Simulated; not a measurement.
Q: The table gives one normalised radial function P(r) = r R(r) (large component) of U in [Rn] 5f2 6d1 7s2 7p1 (r in bohr). Calculated with a radial shooting solver on a logarithmic mesh with Libxc functionals: Dirac Kohn-Sham, BLYP, spin-unpolarised, spherical densities, point nucleus; open shells are shared between the two j in proportion to 2j + 1.

r	P
0.002862	0.0023
0.0047	0.0054
0.007718	0.0119
0.01278	0.0240
0.02098	0.0398
0.03445	0.0456
0.05657	0.0122
0.0929	-0.0536
0.1526	-0.0325
0.2505	0.0844
0.4147	-0.0158
0.681	-0.1215
1.118	0.1405
1.836	0.1436
3.016	-0.2755
4.952	-0.4710
8.132	-0.2657
13.46	-0.0537

Which n and l does it have? It may be an empty orbital.

A: n = 7, l = 1: the number of nodes gives n - l - 1 = 5, the rise at small r points to l (this Dirac orbital starts as r^gamma with gamma = sqrt((l + 1)^2 - (Z/c)^2) = 1.88; the j = 3/2 orbital of l + 1 starts with the same power, but with a smaller coefficient, and then steepens), and the extent must fit the shell. The curve is that of 7p3/2; the two j differ most near the nucleus, where j = l - 1/2 has the larger amplitude, and in heavy atoms j = l - 1/2 is also the more compact. 7p3/2: eigenvalue -1.684 eV, 5 radial nodes at r = 0.0622, 0.175, 0.400, 0.891, 2.22 bohr, <r> = 5.68 bohr, 90 % of the charge inside 8.49 bohr.

The run behind this took 0.26 s on one thread (processor not recorded).
